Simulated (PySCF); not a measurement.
## Property card for `COCOC/C=C\Br`

C₅H₉BrO₂.
SMILES with atom numbers: `[CH3:1][O:2][CH2:3][O:4][CH2:5]/[CH:6]=[CH:7]\[Br:8]` (hydrogens: H9, H10, H11 on C1; H12, H13 on C3; H14, H15 on C5; H16 on C6; H17 on C7)

Some functional groups and rings: C=C double bond, ether and C–Br bond.

**PBE0-D3(BJ)/def2-SVP geometry optimisation, gas phase (PySCF)**

| Property | Result |
| --- | --- |
| Point group | C1 |
| Rotational constants A, B, C | 3.347, 0.450, 0.429 GHz |

From B3LYP/def2-SVPD ground state and vertical TDDFT (core frozen in the response) (PySCF):

| Property | Result |
| --- | --- |
| Dipole moment | 1.49 D |
| HOMO energy | -6.98 eV |
| LUMO energy | -0.52 eV |
| HOMO–LUMO gap | 6.46 eV |
| Lowest singlet excitation | 5.64 eV (220 nm, f = 0.001) |
| Strongest line among the 6 lowest singlet transitions | S2 at 6.19 eV (200 nm, f = 0.229) |
| Static isotropic polarisability | 94.9 au |
| Electronic spatial extent ⟨r²⟩ about the centre of nuclear charge | 2415 bohr² |

Monoisotopic mass (most abundant isotopes): 179.9786 u.

The 6 singlets span 5.64 to 6.68 eV, and their oscillator strengths add up to 0.28. No computed singlet falls in the visible range (750 to 380 nm, 1.65 to 3.26 eV); S1 lies 2.38 eV above its blue end. S1 lies 0.82 eV below the HOMO–LUMO gap; its leading configuration is HOMO→LUMO+1, weight 0.97. The dipole matches unit charges of opposite sign 0.31 Å apart (1 e·Å = 4.8032 D). The largest Löwdin shares of the HOMO are 0.33 on Br8, 0.24 on C7, 0.23 on C6 and 0.06 on C5. A dipole of 1.49 D is allowed in C1, and pure rotational transitions are dipole-allowed.

 Relativistic effects, spin–orbit coupling among them, are left out although an element past zinc is present.

Shape of the structure used: `[CH3:1][O:2][CH2:3][O:4][CH2:5]/[CH:6]=[CH:7]\[Br:8]`: C1–O2–C3–O4 67°, O2–C3–O4–C5 67°, C3–O4–C5–C6 -176°, O4–C5–C6–C7 179°.

One conformer stands for the species.

Wall-clock times with 17 atoms in the input: TDDFT B3LYP/def2-SVPD, 1.7 min; PBE0-D3(BJ)/def2-SVP geometry optimisation, 3 min. They ran on one thread (processor not recorded). Each time covers all that its run computed.
